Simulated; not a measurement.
Fm LXXXIII, configuration [Ar] (the NIST ground configuration). All-electron calculation, non-relativistic Kohn-Sham, PBE, spin-polarised, spherical densities, point nucleus; relativity is left out, which matters for an element this heavy. Program: a radial shooting solver on a logarithmic mesh with Libxc functionals. Some entries of the table are withheld. Estimate them.

orbital,occ.,eigenvalue (eV),r(max) (bohr),<r^2> (bohr^2)
1s,2,(1),0.01004,0.0003049
2s,2,-28197.27,0.05393,(2)
2p,6,-27650.57,0.04169,0.003335
3s,2,-11626.43,0.1398,0.02427
3p,6,-11406.36,0.1302,0.02173

Answer. 
(1) 1s eigenvalue (eV): -126831.9
(2) 2s <r^2> (bohr^2): 0.004558

The run behind this took 0.07 s on one thread (processor not recorded).
